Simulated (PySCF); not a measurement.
**What settings do to a single point of TlH**

The sound run of TlH (singlet) uses PySCF 2.14.0, RKS r2SCAN, Tl def2-SVP with ECP60, H def2-SVP; non-relativistic Hamiltonian with scalar-relativistic core potentials where named; density fitting; no spin-orbit coupling, grid (50, 194), threshold 1e-8 Eh and 55 cycles, at the relaxed geometry:

```xyz
2

Tl    0.0000    0.0000    0.1882
H     0.0000    0.0000    2.1091
```

There Tl1 has a Mulliken charge of 0.23 e and the dipole about the centre of mass is 1.26 D. Each run below changes one thing and starts from free metal ions and neutral atoms unless it says otherwise; with 55 cycles, smearing, a level shift and second-order steps follow where DIIS fails, and their cycles count. Energy shifts count from the sound run.

```tsv
change	outcome	cycles	energy shift (eV)	largest force component (eV/Å)	charge on Tl1 (e)	dipole about the centre of mass (D)
spin (2S) set to 3, limit 95 cycles	refused	–	–	–	–	–
start from a density of up to 30 smeared cycles (not counted)	converged	7	0.0000	0.00	0.23	1.26
grid (10, 14)	converged	9	18.79	1.54	0.19	0.70
```

Problem. How does the run with this change end: threshold 1e-06?

Solution. outcome converged, cycles 8, energy shift (eV) 0.0000, largest force component (eV/Å) 0.01, charge on Tl1 (e) 0.23, dipole about the centre of mass (D) 1.26.

Unsound on purpose, so not properties of the compound: grid (10, 14).

Forces carry noise of the integration grid, about 0.01 to 0.03 eV/Å.

No frequency check is given that shows the relaxed geometry to be a minimum.

Time and hardware: 5 of the runs behind this (PySCF; inputs of 2 atoms) took 0.3 to 3.5 s of wall time each (median 0.7 s), on 2 threads of Intel Xeon Platinum 8488C (Sapphire Rapids). The hosts were shared, so the times are rough.
